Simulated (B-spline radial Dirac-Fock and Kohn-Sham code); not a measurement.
# The K-LL Auger spectrum of Ac⁸⁺

System: the Ac⁸⁺ ion, [Xe] 4f14 5d10 6s2 6p1.

The run's input, task.json:

```json
{"items": [{
  "Z": 89,
  "q": 8,
  "cfg": [[1, 0, 2], [2, 0, 2], [2, 1, 6], [3, 0, 2], [3, 1, 6], [3, 2, 10], [4, 0, 2], [4, 1, 6], [4, 2, 10], [4, 3, 14], [5, 0, 2], [5, 1, 6], [5, 2, 10], [6, 0, 2], [6, 1, 1]],
  "A": 227,
  "rrms": 5.6697,
  "do": ["binding", "quiet", "double"]
}]}
```

Launch: `python xray_run.py task.json out`

The computed values come from a radial B-spline solver: Dirac-Fock ΔSCF + Breit + QED. The two-hole levels come from diagonalising the Coulomb interaction among the jj configurations; intensities are independent-particle Coulomb rates. Kinetic energies are from the vacuum level. The model has no electron correlation. Open outer shells are spectators and are not coupled to the holes. The rates lack the Breit term, which in heavy atoms raises K-L1L1 and K-L1L2. Labels follow the leading weight; the literature often keeps the label of the LS limit.

```
kinetic energy (eV)  J  leading jj holes (weight)  leading LS term (weight)
            66626.1  0                L1L1 (1.00)                ¹S0 (1.00)
            67397.9  1                L1L2 (1.00)                ³P1 (0.64)
            67450.2  0                L1L2 (1.00)                ³P0 (1.00)
            68078.5  0                L2L2 (1.00)                ³P0 (0.66)
            70591.2  1                L1L3 (1.00)                ¹P1 (0.64)
            70695.6  2                L1L3 (1.00)                ³P2 (1.00)
            71354.1  2                L2L3 (1.00)                ¹D2 (0.67)
            71385.3  1                L2L3 (1.00)                ³P1 (1.00)
            74547.2  0                L3L3 (1.00)                ¹S0 (0.66)
            74610.4  2                L3L3 (1.00)                ³P2 (0.67)
```

The intensity is shared as follows: 71354.1 eV 32.7 %, 67397.9 eV 21.1 %, 66626.1 eV 14.9 %, 70591.2 eV 11.1 %, 74610.4 eV 9.7 %, 67450.2 eV 3.6 %, 70695.6 eV 3.1 %, 68078.5 eV 2.4 %, 74547.2 eV 1.1 %, 71385.3 eV 0.2 %.

The strongest line, by its leading LS label ¹D2, lies at 71354.1 eV. The mean weight of the leading component is 1.00 in jj and 0.79 in LS coupling, so jj labels describe these levels better.
